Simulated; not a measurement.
All-electron atom: O3+ in [He] 2s2 2p1.

All-electron calculation, Dirac Kohn-Sham, PBE, spin-unpolarised, spherical densities, finite nucleus; open shells fill j = l - 1/2 first; Fermi nuclear charge, rms radius 2.6991 fm. Program: a radial shooting solver on a logarithmic mesh with Libxc functionals.

Energy parts (eV):
| part | energy |
|---|---|
| total | -1937.060 |
| kinetic | 1936.956 |
| electron-nucleus | -4282.833 |
| Hartree | 590.137 |
| exchange-correlation | -181.320 |

Orbitals (lengths in bohr, moments of r in powers of bohr; r(90%) holds 90 % of the orbital's charge):
orbital  occ.  eigenvalue (eV)  r(90%)  <1/r>
1s1/2       2        -586.7725   0.356  7.645
2s1/2       2         -79.4823    1.52  1.490
2p1/2       1         -64.9902    1.51  1.404
2p3/2       0         -64.9275    1.51  1.402

The highest occupied level is 2p1/2 at -64.990 eV. The electron density at the nucleus is 328.3 e/bohr^3. Summed over all electrons, <r^2> = 3.400 bohr^2, which gives a Langevin (diamagnetic) susceptibility term of -2.69 x 10^-6 cm^3/mol.

Run on one thread of a shared host, so times are rough (Intel(R) Xeon(R) 6975P-C): 0.03 s of CPU time, 0.03 s wall, 13 iterations on 2189 mesh points.
